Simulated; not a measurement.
Th4+, 86 electrons, occupied as [Rn]. Calculated with a radial shooting solver on a logarithmic mesh with Libxc functionals: scalar-relativistic Kohn-Sham, BLYP, spin-polarised, spherical densities, finite nucleus; Fermi nuclear charge, rms radius 5.7848 fm.

Local quantities along the radius. ELF = 1/(1 + alpha^2) is the electron localisation function; alpha = (tau - tau_W)/tau_unif compares the Pauli kinetic energy density with that of the uniform gas (summed over spins). tau is taken from the large components.

r (bohr)	ELF	alpha
0.0009991	1.000	0.02136
0.001343	0.999	0.02448
0.001806	0.999	0.02921
0.002409	0.999	0.03648
0.003239	0.998	0.04893
0.004319	0.995	0.07057
0.005807	0.987	0.1140
0.007808	0.958	0.2081
0.01041	0.851	0.4183
0.014	0.566	0.8756
0.01882	0.344	1.381
0.02511	0.419	1.177
0.03376	0.667	0.7060
0.04538	0.735	0.5999
0.06053	0.519	0.9630
0.08138	0.358	1.340
0.1085	0.615	0.7909
0.1459	0.672	0.6984
0.1962	0.319	1.460
0.2617	0.531	0.9406
0.3518	0.711	0.6383
0.473	0.402	1.220
0.6309	0.442	1.123
0.8482	0.645	0.7415
1.14	0.378	1.284
1.521	0.541	0.9214
2.045	0.770	0.5468
2.727	0.540	0.9222
3.667	0.066	3.764
4.93	0.001	38.89

On this mesh the ELF has minima near r = 0.019, 0.081, 0.20, 0.55, 1.1 bohr, which separate the shells, and maxima near 0.045 (0.74), 0.13 (0.70), 0.35 (0.71), 0.85 (0.65), 2.0 (0.77).

Self-consistent cycle (total energy in hartree, residual of the potential): 1: -26401.25478, 3e+01; 2: -26426.17045, 1e+01; 3: -26432.56667, 1e+00; 4: -26432.26246, 7e-01; 5: -26432.29485, 8e-02; 6: -26432.30329, 5e-03; 7: -26432.30344, 3e-03; 8: -26432.30343, 8e-05; 9: -26432.30343, 4e-05; 10: -26432.30343, 2e-05; 11: -26432.30343, 2e-06; 12: -26432.30343, 4e-07; 13: -26432.30343, 4e-08; 14: -26432.30343, 6e-09.

The run behind this needed 0.39 s of wall time on one thread (processor not recorded).
